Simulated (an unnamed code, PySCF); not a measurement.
Gas-phase reaction R1 → P1 + P2, each structure at its B3LYP-D3(BJ)/def2-SVP stationary point, reached from a drawn start (curvature not checked).
R1, C6H12Pt (SMILES C=C.C=C.C=C.[Pt]) (charge 0, multiplicity 1, Z-matrix in Å and degrees):
```
Pt
C 1 2.2144
H 2 1.0935 1 108.96
H 2 1.0935 3 115.39 1 122.91
C 2 1.3986 3 120.35 4 157.80
H 5 1.0935 2 120.35 3 -156.70
H 5 1.0935 6 115.39 2 -157.80
C 1 2.2144 2 83.18 3 63.33
H 8 1.0935 1 108.96 2 -63.34
H 8 1.0935 9 115.39 3 -80.69
C 8 1.3986 9 120.35 10 -157.80
H 11 1.0935 8 120.35 9 0.00
H 11 1.0935 12 115.39 8 -157.80
C 1 2.2144 2 156.82 3 -116.63
H 14 1.0935 1 108.96 2 -116.74
H 14 1.0935 15 115.39 13 80.74
C 14 1.3986 15 120.35 16 157.80
H 17 1.0935 14 120.35 15 -156.69
H 17 1.0935 18 115.39 14 -157.80
```
P1, C4H8Pt (SMILES C=C.C=C.[Pt]) (charge 0, multiplicity 1):
```xyz
13

Pt     0.00001     0.00095    -0.00013
C      2.00377    -0.48265     0.63622
C      2.06936     0.49424    -0.36077
H      2.10047    -0.21287     1.69308
H      2.19106    -1.53600     0.40277
H      2.30930     0.22539    -1.39484
H      2.21890     1.54828    -0.10435
C     -2.07134     0.49322     0.34999
C     -2.00189    -0.50484    -0.62551
H     -2.31006     0.24597     1.38972
H     -2.22509     1.54082     0.07072
H     -2.09987    -0.25877    -1.68802
H     -2.18471    -1.55364    -0.36899
```
P2, C2H4 (SMILES C=C) (charge 0, multiplicity 1):
```xyz
6

C     -0.66524    -0.03949    -0.00471
C      0.66524     0.03949     0.00471
H     -1.29532     0.84434     0.13678
H     -1.18428    -0.99153    -0.15432
H      1.29532    -0.84434    -0.13678
H      1.18428     0.99153     0.15432
```

P less R. No zero-point or thermal terms; singlets are restricted closed shells; no spin–orbit coupling. One arrangement of each flexible species, with no search for the lowest. No counterpoise correction. The spin states of the d-block species are the ones drawn and need not be the lowest.

Cores are frozen in the correlated methods. CBS: X⁻³ extrapolation of the correlation energy, Hartree–Fock from the larger set.

Run with the unnamed code (Gaussian orbitals); PySCF for the D3/D4 terms. All values are computed, each at the level named. Elements past Kr take the def2 small-core potentials, without spin–orbit coupling.

PBE/def2-TZVPPD gives 18.42 kcal/mol for the reaction energy.

Predict the shift from PBE, with its sign, for: PBE-D3(BJ)/def2-TZVPPD, r2SCAN/def2-TZVPPD, B3LYP/def2-TZVPPD, wB97M-V/def2-TZVPPD, MP2/CBS(def2-TZVPPD, def2-QZVPPD), MP2/CBS(def2-TZVPPD, def2-QZVPPD) + ΔCCSD(T)/def2-SVPD.

PBE-D3(BJ)/def2-TZVPPD 3.90; r2SCAN/def2-TZVPPD 3.51; B3LYP/def2-TZVPPD -7.88; wB97M-V/def2-TZVPPD 5.51; MP2/CBS(def2-TZVPPD, def2-QZVPPD) 13.69; MP2/CBS(def2-TZVPPD, def2-QZVPPD) + ΔCCSD(T)/def2-SVPD 4.34 kcal/mol. 5 of 6 lie above PBE; the widest gap is to MP2/CBS(def2-TZVPPD, def2-QZVPPD).

The unnamed code is a quantum-chemistry and plane-wave program.
